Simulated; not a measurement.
Consider the redistribution: `[CH3][SnH]([AlH2])[SiH3]` + `F[SiH2][GeH3]` → `[CH3][SnH2][SiH3]` + `F[SiH]([AlH2])[GeH3]`.

Gas-phase electronic energies from the program, PBE0-D4/def2-TZVP geometries. CCSD(T)/CBS adds triple-zeta CCSD(T) − MP2 to the extrapolated MP2 energy (def2 sets, frozen cores). DFT in def2-TZVPP. HSE06 is defined as in plane-wave codes. Elements past krypton have def2 core potentials. For Ge, Sn outer-core shells are correlated without core-valence functions, which leaves a few kJ/mol of doubt a bond. Scalar relativity is left out up to krypton.

CCSD(T)/CBS gives +0.51 eV.

Problem. Another level gave +0.43 eV. Which?
A. revPBE-D4/def2-TZVPP
B. HSE06/def2-TZVPP
C. MP2/def2-TZVPP
D. ωB97M-V/def2-TZVPP

Solution. B. HSE06 0.43, MP2/def2-TZVPP 0.56, ωB97M-V 0.48, revPBE-D4 0.38 eV.

Problem. What do rigid-rotor, harmonic-oscillator terms from PBE0-D4/def2-TZVP frequencies (298.15 K, 1 bar) make of the CCSD(T)/CBS value? (Best estimate.)

Solution. The program gave: ΔZPE = -0.04 eV, ΔH = +0.47 eV, ΔS = -5 J/(mol·K), ΔG = +0.49 eV.

Largest T1 diagnostic among the species: 0.012.

Leaving LDA and LC-ωPBE aside and taking each functional with its dispersion term where it has one, the values, not all of them listed here, spread over 0.17 eV, from B97M-V to B2PLYP. From BLYP to BHLYP (50 % exact exchange), in def2-TZVPP and without D4, ΔE moves by +0.04 eV.

CCSD(T)/CBS has its own doubt, a few kJ/mol and more with outer-core shells, so smaller differences from it don't rank the levels.

Wall times of runs on species here (8 to 13 atoms): revPBE-D4/def2-TZVPP single point (4 runs), 1.6 to 2.9 s each; CCSD(T)/def2-TZVPP single point (4 runs), 46 s to 2.8 min each. They ran on 2 to 4 threads of Intel Xeon Platinum 8488C (where recorded). Some hosts were shared, so the times are rough. The program was a development build.
